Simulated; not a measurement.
The numbers below are computed, except where a source is named.
Correlation energies from several functionals, in hartree. Species: No [Rn] 5f14 7s2; Be2+ [He]; Be2+ [He]. Level of theory: non-relativistic Kohn-Sham, exchange-only LDA, spin-polarised, spherical densities, point nucleus (a radial shooting solver on a logarithmic mesh with Libxc functionals). Every spin shell is full or empty, so the densities are truly spherical. Functionals are evaluated on that one density, not self-consistently.

| functional | No | Be2+ | Be2+ |
|---|---|---|---|
| PW92 | -10.970 | -0.14954 | -0.14954 |
| VWN5 | -11.012 | -0.15033 | -0.15033 |
| PBE | -6.6105 | -0.045548 | -0.045548 |
| PBEsol | -7.3586 | -0.058113 | -0.058113 |
| AM05 | -10.390 | -0.13030 | -0.13030 |
| TPSS | -6.6078 | -0.046588 | -0.046588 |
| r2SCAN | -6.6944 | -0.041471 | -0.041471 |
| Tao-Mo | -6.4918 | -0.031619 | -0.031619 |

Time and hardware: 3 timed runs behind this took 0.04 to 0.27 s of wall time each, on one thread (processor not recorded).
